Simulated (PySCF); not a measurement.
B(H)(Me)2(SH2) (C₂H₉BS), SMILES CBC.S (of its parts, which are bonded in the computed structure), neutral, multiplicity 1. Atoms are numbered in the order given.

```xyz
13

B      0.6681     0.3568    -0.2090
H      1.6531    -0.3192    -0.5288
C      0.8002     1.1031     1.2127
H      1.5281     1.9344     1.0833
H      1.1948     0.4735     2.0378
H     -0.1456     1.5750     1.5609
C     -0.0411     1.1583    -1.4075
H      0.6173     2.0086    -1.6937
H     -1.0182     1.6081    -1.1212
H     -0.1963     0.5638    -2.3336
S     -0.5549    -1.2961     0.2400
H     -1.7873    -0.7182     0.3835
H     -0.8623    -1.7399    -1.0140
```

Coordinates come from a PBE-D3(BJ)/def2-SVP optimisation. The structure was generated by enumeration; whether it is a known compound was not checked.

Calculation: PBE/def2-TZVP in PySCF.

ESP charges are fitted to the potential on shells at 1.4 to 2.0 van der Waals radii. Atomic charges (e):

```
atom  ESP fit  Mulliken    IAO
----  -------  --------  -----
B1       0.82     -0.08  -0.10
H2          …     -0.01  -0.02
C3          …     -0.43  -0.56
H4       0.12      0.12   0.15
H5       0.13      0.11   0.13
H6       0.13      0.10   0.12
C7          …     -0.41  -0.55
H8       0.19      0.12   0.15
H9       0.16      0.10   0.12
H10      0.16      0.10   0.13
S11         …     -0.07   0.19
H12      0.18      0.17   0.11
H13      0.19      0.18   0.12
```

Problem. Some entries are withheld; supply them. (The exact figures need the calculation; the answer reports its results.)

Solution. 
- H2, ESP fit: -0.26
- C3, ESP fit: -0.68
- C7, ESP fit: -0.92
- S11, ESP fit: -0.22

Computed Mayer and Wiberg (Löwdin basis) orders of the bonds:
```json
[
 {"bond": "B1–H2", "Mayer": "0.94", "Wiberg": "0.83"},
 {"bond": "B1–C3", "Mayer": "1.00", "Wiberg": "1.31"},
 {"bond": "C3–H4", "Mayer": "0.95", "Wiberg": "0.85"},
 {"bond": "C3–H5", "Mayer": "0.96", "Wiberg": "0.88"},
 {"bond": "C3–H6", "Mayer": "0.94", "Wiberg": "0.88"},
 {"bond": "B1–C7", "Mayer": "1.03", "Wiberg": "1.32"},
 {"bond": "C7–H8", "Mayer": "0.94", "Wiberg": "0.86"},
 {"bond": "C7–H9", "Mayer": "0.94", "Wiberg": "0.88"},
 {"bond": "C7–H10", "Mayer": "0.96", "Wiberg": "0.88"},
 {"bond": "B1–S11", "Mayer": "0.60", "Wiberg": "1.10"},
 {"bond": "S11–H12", "Mayer": "0.94", "Wiberg": "1.00"},
 {"bond": "S11–H13", "Mayer": "0.95", "Wiberg": "1.00"}
]
```
